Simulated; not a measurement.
Reaction (ligand exchange at a Ti–O bond): `C[NH][Ti]([OH])([NH]C)[NH]C` + CH₃NH₂ → `C[NH][Ti]([NH]C)([NH]C)[NH]C` + H₂O

Calculated with an electronic-structure code (gas phase, PBE0-D4/def2-TZVP geometries, no zero-point term in ΔE). CBS: MP2 limit from def2 TZ/QZ plus the TZ coupled-cluster correction, frozen cores. This one scheme is used for every species. DFT in def2-TZVPP. For Ti outer-core shells are correlated without core-valence functions, which leaves a few kJ/mol of doubt a bond. Scalar relativity is left out up to krypton. One conformer a species, not always the lowest.

`C[NH][Ti]([OH])([NH]C)[NH]C`:

```xyz
21

C     2.272    1.901    1.143
N     1.604    0.629    0.999
Ti    0.421    0.154   -0.393
O     0.918    0.912   -1.969
N     0.353   -1.730   -0.549
C    -0.461   -2.711    0.126
N    -1.292    0.686    0.204
C    -2.514    0.526   -0.549
H     1.926    2.593    0.370
H     3.361    1.819    1.036
H     2.064    2.370    2.113
H     1.941   -0.060    1.658
H     0.530    1.426   -2.674
H     0.937   -2.151   -1.262
H    -1.129   -2.210    0.831
H     0.140   -3.430    0.699
H    -1.087   -3.286   -0.569
H    -1.435    1.149    1.090
H    -3.268   -0.053    0.000
H    -2.313   -0.019   -1.476
H    -2.968    1.485   -0.829
```

CH₃NH₂:

Z-matrix (Å, degrees):
```
C
N 1 1.453
H 1 1.092 2 109.4
H 1 1.100 2 115.4 3 -121.6
H 1 1.092 2 109.4 3 116.8
H 2 1.012 1 110.6 3 62.6
H 2 1.012 1 110.6 3 -179.3
```

`C[NH][Ti]([NH]C)([NH]C)[NH]C`:

```xyz
25

C     2.469    0.994    1.535
N     1.439    1.118    0.532
Ti    0.003    0.000   -0.002
N     0.452   -0.943   -1.585
C     1.451   -0.740   -2.606
N    -0.371   -1.278    1.348
C    -1.378   -1.360    2.378
N    -1.511    1.103   -0.299
C    -2.547    1.106   -1.303
H     2.431    1.802    2.277
H     3.478    0.991    1.101
H     2.342    0.054    2.075
H     1.497    2.006    0.045
H    -0.090   -1.783   -1.755
H     2.141   -1.590   -2.693
H     2.052    0.138   -2.361
H     1.010   -0.571   -3.597
H     0.228   -2.097    1.344
H    -0.944   -1.372    3.387
H    -2.037   -0.492    2.316
H    -2.008   -2.254    2.279
H    -1.617    1.875    0.350
H    -2.367    0.300   -2.017
H    -3.546    0.949   -0.874
H    -2.576    2.044   -1.873
```

H₂O:

```xyz
3

O     0.055   -0.184   -0.338
H    -0.248   -0.563    0.490
H     0.193    0.747   -0.151
```

Q: Is it downhill or uphill in electronic energy at CCSD(T)/CBS, and by how much? (Estimate.)

A: Computed: Uphill: ΔE = +13.6 kcal/mol.

Q: What do these levels give: B2PLYP, r2SCAN0, CAM-B3LYP, HF/def2-SVP, HF/def2-TZVPP, MP2/CBS(def2)? (Best estimate.)

A: Computed: B2PLYP 15.6, r2SCAN0 16.1, CAM-B3LYP 17.4, HF/def2-SVP 17.5, HF/def2-TZVPP 18.5, MP2/CBS(def2) 13.0 kcal/mol.

Largest T1 diagnostic among the species: 0.022, so the coupled-cluster value is less sure than usual.

In def2-TZVPP, CCSD(T) changes the Hartree–Fock value by −4.6 kcal/mol (the triples alone add −1.0 kcal/mol) and MP2 changes it by −5.2 kcal/mol. Leaving LDA and LC-ωPBE aside and taking each functional with its dispersion term where it has one, the values, not all of them listed here, spread over 2.5 kcal/mol, from revPBE-D4 to ωB97X-V. LDA lies −0.8 kcal/mol from PBE without D4.

Wall times of runs on species here (3 to 25 atoms): revPBE-D4/def2-TZVPP single point (4 runs), 0.2 to 4.5 s each on 2 to 4 threads, plus one NVIDIA H100 GPU for 2 of the runs; PBE-D4/def2-TZVPP single point (4 runs), 0.25 to 6 s each on 2 to 4 threads, plus one NVIDIA H100 GPU for 2 of the runs; CCSD(T)/def2-SVP single point (4 runs), 0.15 to 4.6 s each on 2 to 4 threads, plus one NVIDIA H100 GPU for 2 of the runs; LC-wPBE/def2-TZVPP single point (2 runs), 3.9 to 4.6 s each on one NVIDIA H100 GPU, with 4 threads; PBE0-D4/def2-TZVP relaxation (4 runs), 0.8 to 26 s each on 2 to 4 threads, plus one NVIDIA H100 GPU for 2 of the runs; CCSD(T)/def2-TZVPP single point (4 runs), 0.3 s to 1.7 min each on 2 to 4 threads, plus one NVIDIA H100 GPU for 2 of the runs. The processor was AMD EPYC 7R13 (where recorded). Some hosts and some GPUs were shared with other jobs. The program was a development build.
